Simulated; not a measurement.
`N[SiH](O)[SiH2]O`. Total charge 0; spin multiplicity 1.

Cartesian coordinates in Å:
```
N -0.760 0.132 1.870
Si -0.768 0.104 0.164
O -0.901 -1.386 -0.571
Si 1.314 0.714 -0.728
O 1.613 -0.310 -1.991
H 0.013 -0.200 2.421
H -1.593 0.264 2.419
H -1.953 0.926 -0.210
H -1.717 -1.879 -0.466
H 1.357 2.116 -1.222
H 2.371 0.590 0.320
H 1.024 -1.070 -2.006
```

(1) What are the harmonic wavenumbers in cm⁻¹ at PBE0-D4/def2-TZVP (finite differences of forces, unscaled)? (Best estimate.)

(2) Is this a minimum?

(3) Give the ideal-gas thermochemistry at 298.15 K and 1 bar (rigid rotor, harmonic oscillator; point group C1, symmetry number 1).

(4) And at 400, 500, 600, 800 and 1000 K?

Results:

(1) The calculation gave: 40, 102, 151, 200, 270, 289, 334, 342, 350, 434, 502, 690, 729, 770, 794, 814, 868, 888, 920, 933, 964, 981, 1581, 2177, 2190, 2216, 3617, 3716, 3869, 3903.

(2) Yes, all 30 modes are real.

(3) Zero-point energy 213.1 kJ/mol; H(298) − E = 238.9 kJ/mol; entropy 381.2 J/(mol·K), of which translation 167.4, rotation 115.0, vibration 98.9; G(298) − E = 125.3 kJ/mol. Modes under 100 cm⁻¹ are hindered rotations or soft bends, so the harmonic entropy is rough.

(4) 
```json
{"T (K)": "400", "H − E (kJ/mol)": "254.3", "S (J/mol/K)": "425.4", "G − E (kJ/mol)": "84.2"}
{"T (K)": "500", "H − E (kJ/mol)": "271.5", "S (J/mol/K)": "463.6", "G − E (kJ/mol)": "39.7"}
{"T (K)": "600", "H − E (kJ/mol)": "290.1", "S (J/mol/K)": "497.6", "G − E (kJ/mol)": "-8.4"}
{"T (K)": "800", "H − E (kJ/mol)": "330.7", "S (J/mol/K)": "555.8", "G − E (kJ/mol)": "-113.9"}
{"T (K)": "1000", "H − E (kJ/mol)": "374.5", "S (J/mol/K)": "604.6", "G − E (kJ/mol)": "-230.1"}
```

Wall times of runs on this molecule (12 atoms): PBE0-D4/def2-TZVP relaxation, 51 s; PBE0-D4/def2-TZVP vibrational analysis, 2.3 min. They ran on 4 threads of Arm Neoverse V2. The hosts were shared with other jobs. The program was a development build.
